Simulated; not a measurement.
Reaction (ligand exchange at a Mg–C bond): `C[CH2][Mg][Cl]` + HCl → `[Cl][Mg][Cl]` + `CC`

Gas-phase electronic energies from the program, PBE0-D4/def2-TZVP geometries. CCSD(T)/CBS is the MP2 limit (def2-TZVPP, def2-QZVPP) plus CCSD(T) − MP2 in def2-TZVPP, frozen cores. This one scheme is used for every species. For Mg outer-core shells are correlated without core-valence functions, which leaves a few kJ/mol of doubt a bond. Each species was taken in one conformer, which may not be the lowest.

```json
{"species": "`C[CH2][Mg][Cl]`", "SCS-MP2/def2-QZVPP energy (Eh)": "-738.71965"}
{"species": "HCl", "SCS-MP2/def2-QZVPP energy (Eh)": "-460.33756"}
{"species": "`[Cl][Mg][Cl]`", "SCS-MP2/def2-QZVPP energy (Eh)": "-1119.47494"}
{"species": "`CC`", "SCS-MP2/def2-QZVPP energy (Eh)": "-79.66948"}
```

Question: Work out ΔE.

Answer: ΔE = (-1119.47494) + (-79.66948) − (-738.71965) − (-460.33756) = -0.08721 Eh = -229.0 kJ/mol. CCSD(T)/CBS gives -223.6 kJ/mol.

Largest T1 diagnostic among the species: 0.008.

From BLYP to BHLYP (50 % exact exchange), in def2-TZVPP and without D4, ΔE moves by −19.3 kJ/mol. Leaving LDA and LC-ωPBE aside and taking each functional with its dispersion term where it has one, the values, not all of them listed here, spread over 24.5 kJ/mol, from BHLYP-D4 to PBE-D4. LDA lies +7.5 kJ/mol from PBE without D4. In def2-TZVPP, CCSD(T) changes the Hartree–Fock value by +36.9 kJ/mol (the triples alone add +4.5 kJ/mol) and MP2 changes it by +33.2 kJ/mol.

Wall-clock times of runs on species here (2 to 9 atoms): PBE0-D4/def2-TZVPP single point (4 runs), 0.2 to 1.8 s each on 2 to 4 threads; LC-wPBE/def2-TZVPP single point, 1.7 s on 4 threads; PBE0-D4/def2-TZVP relaxation (4 runs), 0.65 to 12 s each on 2 to 4 threads; PBE0-D4/def2-TZVP vibrational analysis (4 runs), 1.5 to 68 s each on 2 to 4 threads. The processor was Arm Neoverse V2 (where recorded). Some hosts were shared, so the times are rough. The program was a development build.
